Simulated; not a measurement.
A set of 12 reactions (carbene extrusion), with CCSD(T)/CBS values in kJ/mol:

| reaction | ΔE |
| --- | --- |
| `CC1(C)CCCC1` → `CC1CCCC1` + `[CH2]` (triplet) | 445.1 |
| `COC(F)(F)Cl` → `[CH2]` (triplet) + `OC(F)(F)Cl` | 393.6 |
| `CC[CH2][GeH3]` → `C[CH2][GeH3]` + `[CH2]` (triplet) | 437.6 |
| `[NH2][Zn][CH2]O` → `[CH2]` (triplet) + `[NH2][Zn][OH]` | 304.4 |
| `CCC(F)S` → `[CH]F` + `CCS` | 384.4 |
| `C[OH+][B-](C)(Cl)Cl` → `[CH2]` (triplet) + `C[B-]([OH2+])(Cl)Cl` | 395.1 |
| `CC(O)(Cl)I` → `[CH2]` (triplet) + `OC(Cl)I` | 459.2 |
| `COC(N)F` → `[CH]F` + `CON` | 565.3 |
| `C[CH2][Sn]([F])([F])[F]` → `[CH3][Sn]([F])([F])[F]` + `[CH2]` (triplet) | 427.2 |
| `C[O][Ga]([SH])[Cl]` → `[CH2]` (triplet) + `[OH][Ga]([SH])[Cl]` | 375.9 |
| `C[C@H]1CC[C@@H](O)CC1` → `[CH2]` (triplet) + `OC1CCCCC1` | 440.2 |
| `C[SiH2]OCN` → `[CH2]` (triplet) + `NCO[SiH3]` | 466.1 |

Computed with an electronic-structure code on PBE0-D4/def2-TZVP structures; ΔE is electronic, products minus reactants. CCSD(T)/CBS is the MP2 limit (def2-TZVPP, def2-QZVPP) plus CCSD(T) − MP2 in def2-TZVPP, frozen cores. This one scheme is used for every species. Functionals use def2-TZVPP. B3LYP here is the variant with VWN-RPA as its local correlation; programs differ in this. Triplets are unrestricted, without spin–orbit coupling. Elements past krypton have def2 core potentials. For Ga, Ge, I, Sn outer-core shells are correlated without core-valence functions, which leaves a few kJ/mol of doubt a bond. Scalar relativity is left out up to krypton. One conformer a species, not always the lowest.

Question: Give the mean, mean absolute and largest difference (level minus CCSD(T)/CBS, kJ/mol) for: PBE0-D4, ωB97X-V, ωB97M-V, B2PLYP, PBE, r2SCAN, PBE0, B3LYP, HF/def2-TZVPP, MP2/def2-TZVPP, SCS-MP2/def2-TZVPP, CCSD/def2-TZVPP, SCS-MP2/def2-QZVPP, HF/CBS(def2). (An estimate is asked.)

Answer: The calculation gave: 
| level | mean | mean absolute | largest |
| --- | --- | --- | --- |
| PBE0-D4 | 1.2 | 7.9 | 23.6 |
| ωB97X-V | 10.2 | 10.2 | 18.0 |
| ωB97M-V | 2.2 | 2.5 | 12.1 |
| B2PLYP | -9.5 | 9.5 | -17.1 |
| PBE | -0.8 | 5.3 | 14.1 |
| r2SCAN | -17.1 | 24.4 | -29.8 |
| PBE0 | -5.2 | 11.6 | -17.4 |
| B3LYP | -18.1 | 18.1 | -31.1 |
| HF/def2-TZVPP | -131.1 | 131.1 | -161.6 |
| MP2/def2-TZVPP | 5.3 | 6.2 | 30.3 |
| SCS-MP2/def2-TZVPP | 2.2 | 2.6 | 5.4 |
| CCSD/def2-TZVPP | -20.1 | 20.1 | -26.0 |
| SCS-MP2/def2-QZVPP | 8.8 | 8.8 | 11.1 |
| HF/CBS(def2) | -131.5 | 131.5 | -161.6 |

The largest T1 diagnostic in the set is 0.018, for `[CH]F` (customary mark 0.02).

CCSD(T)/CBS is a level of theory with its own doubt, and the functionals carry their triple-zeta basis error, so these figures describe this set and don't rank the functionals.

Wall times of runs on species here (3 to 22 atoms): PBE0-D4/def2-TZVPP single point (26 runs), 0.5 to 11 s each on 2 to 4 threads, plus one NVIDIA H100 GPU for 4 of the runs; wB97M-V/def2-TZVPP single point (26 runs), 1.6 to 26 s each on 2 to 4 threads, plus one NVIDIA H100 GPU for 4 of the runs; MP2/def2-QZVPP single point (19 runs), 4.2 to 60 s each on 2 to 4 threads, plus one NVIDIA H100 GPU for 5 of the runs; PBE0-D4/def2-TZVP vibrational analysis (21 runs), 1.9 s to 6 min each on 2 to 4 threads, plus one NVIDIA H100 GPU for one of the runs. They ran on various AMD EPYC, Arm Neoverse and Intel Xeon processors (where recorded). Some hosts and some GPUs were shared with other jobs. The program was a development build.
